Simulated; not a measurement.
An input meant for BCl2(vinyl) (C2H3BCl2) (charge 0, singlet; with a point charge).

```yaml
crystal:
  periodic: [false, false, false]
  atoms:
    - {symbol: B, position_ang: [0.420204, 0.665801, -0.221552]}
    - {symbol: Cl, position_ang: [1.403713, 0.783626, -1.052161]}
    - {symbol: Cl, position_ang: [0.061911, 1.590613, 0.379781]}
    - {symbol: C, position_ang: [0.074302, -0.289762, -0.191013]}
    - {symbol: C, position_ang: [-0.611066, -0.583727, 0.400626]}
    - {symbol: H, position_ang: [0.387179, -0.881029, -0.559160]}
    - {symbol: H, position_ang: [-0.931286, -0.063994, 0.874019]}
    - {symbol: H, position_ang: [-0.760601, -1.303832, 0.373950]}
basis:
  gaussian: {orbitals: "6-31++G**", point_charges: [{charge: 2.00, position_ang: [5.408, 0.030, -0.629]}]}
hamiltonian: {xc: {name: BHLYP}}
scf: {lower_state_search: off}
output: {forces: true}
```

```sh
$ dft run in.yaml --threads 2 --pin off --events-out ev --progress --plain --max-ram 4352MiB
```

Output, abridged:

```
Functional definition: BHLYP
1044 factors; integrals over basis functions are off by at most 4.1e-4 eV
mean field evaluation 1: about -27764.2520 eV, gradient 1.1e2 eV
mean field evaluation 2: about -27703.5692 eV, gradient 1.7e2 eV
mean field evaluation 4: about -27787.5236 eV, gradient 8.0e0 eV
mean field evaluation 8: about -27788.4992 eV, gradient 2.2e0 eV
mean field evaluation 16: about -27788.5105 eV, gradient 1.8e-3 eV
mean field -27788.51053081 eV, -1021.2089262782 hartree, gradient 6.9e-6 eV, S^2 0.000000; 0 other end points of the search recorded, 0 dependent functions left out
reference -27788.51073861 eV, -1021.2089339150 hartree; 27, 27 occupied and 94, 94 virtual orbitals, 1044 factors
Total energy: -27788.51073861 eV, -1021.2089339150 hartree
Atom 0 at     0.420204     0.665801    -0.221552 Å, force    16.764427    -2.189694   -16.407669 eV/Å
Atom 1 at     1.403713     0.783626    -1.052161 Å, force    36.291765     4.956874   -29.851826 eV/Å
Atom 2 at     0.061911     1.590613     0.379781 Å, force   -24.757661    62.339424    40.522384 eV/Å
Atom 3 at     0.074302    -0.289762    -0.191013 Å, force    17.323812   -14.793801   -26.929506 eV/Å
Atom 4 at    -0.611066    -0.583727     0.400626 Å, force   -34.246700    -8.894697    29.310247 eV/Å
Atom 5 at     0.387179    -0.881029    -0.559160 Å, force    12.859356   -22.847252   -16.090428 eV/Å
Atom 6 at    -0.931286    -0.063994     0.874019 Å, force   -14.008729    17.710087    18.738949 eV/Å
Atom 7 at    -0.760601    -1.303832     0.373950 Å, force    -9.705190   -36.428092     0.812622 eV/Å
Dipole moment:    -0.790256    -0.214248     0.280861 e Å
Checks for a lower state left out: stability, starts, cluster_reference, orbital_swaps, neighbouring_geometries, increment
```

(1) What is wrong with this run?

Answers

(1) The geometry is squeezed to about two thirds of its size. Self-consistency was reached. The result belongs to that input, not to the species as meant.

Time and hardware: the calculation behind this (8 atoms in its input) needed 2.1 s of wall time on 2 threads of Intel Xeon 6975P-C. The host was shared with other jobs. The program was a development build.
